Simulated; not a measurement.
A set of 12 reactions (redistribution), with CCSD(T)/CBS values in kJ/mol:

| reaction | ΔE |
| --- | --- |
| `CC(C)[NH][Ga]([Cl])[Cl]` + `[F][Al]([F])[Cl]` → `[Cl][Ga]([Cl])[Cl]` + `CC(C)[NH][Al]([F])[F]` | 10.1 |
| `[GeH3][SbH2]` + `BO[SiH2]SC` → `BO[SiH2][GeH3]` + `C[S][SbH2]` | 61.6 |
| `[SiH3][O][AlH][SiH3]` + `B/C=C/CO` → `B/C=[CH]/[AlH][SiH3]` + `OCO[SiH3]` | 199.1 |
| `FB1CO1` + `B[SiH]1CO1` → `BB1CO1` + `F[SiH]1CO1` | -39.9 |
| `C=[N][GeH2][NH2]` + `N[SiH2]O[SiH](N)F` → `[NH2][GeH2][O][SiH](N)F` + `C=N[SiH2]N` | 29.5 |
| `OCB1[SiH2][SiH2]1` + `S[S][GeH3]` → `SB1[SiH2][SiH2]1` + `OC[S][GeH3]` | -83.3 |
| `[F][Ge][F]` + `[O]=[V]([OH])([F])[Cl]` → `[OH][Ge][F]` + `[O]=[V]([F])([F])[Cl]` | 15.1 |
| `CC[Si](N)(N)F` + `[CH3][In]([F])[Cl]` → `CC[Si](N)(N)Cl` + `[CH3][In]([F])[F]` | 100.8 |
| `[OH][Ti]([OH])([F])[Cl]` + `N[SiH2]C(N)[SiH3]` → `[NH2][Ti]([OH])([F])[Cl]` + `NC([SiH3])[SiH2]O` | 5.1 |
| `BBC` + `C[SiH](O)[SiH2]O` → `BB(C)O` + `C[SiH](O)[SiH3]` | -44.7 |
| `N=[C](Cl)[GeH3]` + `[F][GeH2][O][SiH3]` → `[F][GeH2][O][GeH3]` + `N=C([SiH3])Cl` | 48.1 |
| `C[SiH](Cl)N[SiH2]Cl` + `NC[SiH](O)O` → `C[SiH](Cl)CN` + `O[SiH](O)N[SiH2]Cl` | -9.7 |

Isolated molecules relaxed with PBE0-D4/def2-TZVP; ΔE leaves out vibrations. CCSD(T)/CBS is the MP2 limit (def2-TZVPP, def2-QZVPP) plus CCSD(T) − MP2 in def2-TZVPP, frozen cores. This one scheme is used for every species. Double bonds are as drawn, so ΔE can hold a change between cis and trans. Functionals use def2-TZVPP. B3LYP here is the variant with VWN-RPA as its local correlation; programs differ in this. Elements past krypton have def2 core potentials. For Ga, Ge, In, Sb, Ti, V outer-core shells are correlated without core-valence functions, which leaves a few kJ/mol of doubt a bond. Scalar relativity is left out up to krypton. One conformer a species, not always the lowest.

Question: Give the mean, mean absolute and largest difference (level minus CCSD(T)/CBS, kJ/mol) for: r2SCAN-D4, PBE0-D4, ωB97X-V, ωB97M-V, PBE, r2SCAN, PBE0, B3LYP, SCS-MP2/def2-TZVPP, CCSD/def2-TZVPP, HF/def2-QZVPP, MP2/def2-QZVPP, SCS-MP2/def2-QZVPP, CCSD/CBS(def2). (Estimate.)

Answer: the program gave:
```json
{"level": "r2SCAN-D4", "mean": "-1.6", "mean absolute": "4.0", "largest": "-10.0"}
{"level": "PBE0-D4", "mean": "-1.7", "mean absolute": "4.5", "largest": "-10.2"}
{"level": "ωB97X-V", "mean": "-2.2", "mean absolute": "3.6", "largest": "-8.8"}
{"level": "ωB97M-V", "mean": "-0.9", "mean absolute": "3.2", "largest": "-11.1"}
{"level": "PBE", "mean": "-2.8", "mean absolute": "7.1", "largest": "14.5"}
{"level": "r2SCAN", "mean": "-1.6", "mean absolute": "3.9", "largest": "-10.7"}
{"level": "PBE0", "mean": "-1.6", "mean absolute": "4.2", "largest": "-11.4"}
{"level": "B3LYP", "mean": "-0.5", "mean absolute": "3.4", "largest": "-12.3"}
{"level": "SCS-MP2/def2-TZVPP", "mean": "-0.4", "mean absolute": "2.4", "largest": "-4.0"}
{"level": "CCSD/def2-TZVPP", "mean": "-0.4", "mean absolute": "2.7", "largest": "8.1"}
{"level": "HF/def2-QZVPP", "mean": "0.8", "mean absolute": "6.5", "largest": "22.5"}
{"level": "MP2/def2-QZVPP", "mean": "0.8", "mean absolute": "2.2", "largest": "6.6"}
{"level": "SCS-MP2/def2-QZVPP", "mean": "0.1", "mean absolute": "1.8", "largest": "5.2"}
{"level": "CCSD/CBS(def2)", "mean": "0.4", "mean absolute": "1.5", "largest": "3.8"}
```

The largest T1 diagnostic in the set is 0.032, for `[O]=[V]([OH])([F])[Cl]` (customary mark 0.02).

CCSD(T)/CBS is a level of theory with its own doubt, and the functionals carry their triple-zeta basis error, so these figures describe this set and don't rank the functionals.

Wall-clock times of runs on species here (3 to 15 atoms): PBE0-D4/def2-TZVPP single point (48 runs), 0.55 to 13 s each on 2 to 4 threads, plus one NVIDIA H100 GPU for 9 of the runs; B97M-V/def2-TZVPP single point (28 runs), 1.4 to 19 s each on 2 to 4 threads, plus one NVIDIA H100 GPU for one of the runs; wB97M-V/def2-TZVPP single point (48 runs), 1.8 to 36 s each on 2 to 4 threads, plus one NVIDIA H100 GPU for 9 of the runs; MP2/def2-QZVPP single point (46 runs), 3.6 to 55 s each on 2 to 4 threads, plus one NVIDIA H100 GPU for 9 of the runs; PBE0-D4/def2-TZVP relaxation (48 runs), 3.1 s to 2.2 min each on 2 to 4 threads, plus one NVIDIA H100 GPU for 9 of the runs; PBE0-D4/def2-TZVP vibrational analysis (28 runs), 3.8 s to 4.8 min each on 2 to 4 threads, plus one NVIDIA H100 GPU for one of the runs. They ran on various AMD EPYC, Arm Neoverse and Intel Xeon processors (where recorded). Some hosts and some GPUs were shared, so the times are rough. The program was a development build.
